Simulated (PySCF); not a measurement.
C3H6Cl, charge +1, singlet, at a GFN2-xTB geometry (a state made from the parent by changing its charge).

Input for PySCF:
```python
from pyscf import gto, scf

mol = gto.Mole()
mol.atom = '''
    C    -1.07175812    0.22592028   -1.22993607
    C     0.05452937    0.08696644   -0.32398934
    C     1.41248998    0.31471623   -0.78567211
    Cl   -0.21158326   -0.33507559    1.24940613
    H    -1.38008408    1.28080775   -1.23721118
    H    -0.79585246   -0.00096702   -2.26031663
    H    -1.94708572   -0.34181909   -0.91872643
    H     1.80922614   -0.63456906   -1.17219178
    H     2.09125907    0.61704149    0.01054638
    H     1.44788511    1.01017346   -1.62441962
'''
mol.basis = 'sto-3g'
mol.charge = 1
mol.verbose = 4
mol.build()

mf = scf.RHF(mol)
mf.kernel()
```

What does this run give for the total energy, nuclear repulsion energy, HOMO energy, number of basis functions, Mulliken (on the basis functions themselves) charges in atom order, HOMO-LUMO gap?


| Property | Result |
|---|---|
| total energy | -570.0139 Eh |
| nuclear repulsion energy | 159.8995 Eh |
| HOMO energy | -18.47 eV |
| number of basis functions | 30 |
| Mulliken (on the basis functions themselves) charges in atom order | C1 -0.22, C2 0.28, C3 -0.22, Cl4 0.17, H5 0.18, H6 0.16, H7 0.16, H8 0.18, H9 0.16, H10 0.16 |
| HOMO-LUMO gap | 14.28 eV |
